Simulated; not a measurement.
Several starts with the same atoms were relaxed. InI2. Multiplicity 2 throughout.

The numbers are results of PBE-D3(BJ)/def2-TZVP with def2 ECPs, unrestricted as run, not measurements.

```
      start                                                                                                                                   first stationary point         final structure  point group  ΔE (kcal/mol)
-  --------  -------------------------------------------------------------------------------------------------------------------------------------------------------  ----------------------  -----------  -------------
A   bent 90                                                                                                                                                  minimum  same bonds, bent, 124°          C2v            0.0
B  bent 150                                                                                                                                                  minimum  same bonds, bent, 124°          C2v            0.0
C  bent 120                                                                                                                                                  minimum  same bonds, bent, 124°          C2v            0.0
D    linear                                    saddle of order 2 (D∞h; linear; against the end: I–In 2.82 against 2.75 Å; sorted bond angles differing by up to 56°)  same bonds, bent, 124°          C2v            0.0
```

A symmetric start tends to keep its symmetry and may stop on a saddle point; such points were followed down their imaginary modes. ΔE is the electronic energy of the final structure above the lowest one found. Bonds are judged by distance (1.2 times the sum of covalent radii, 1.32 for bridging hydrogen, 1.5 where pieces are held stiffly; atoms across a flat four-ring of two O, N, S or halogen bridges, and doubly bridged s-block atoms, are not joined). An optimiser finds the nearest stationary point, so a lower structure may exist.
Spin–orbit coupling is left out, which matters for heavy atoms.
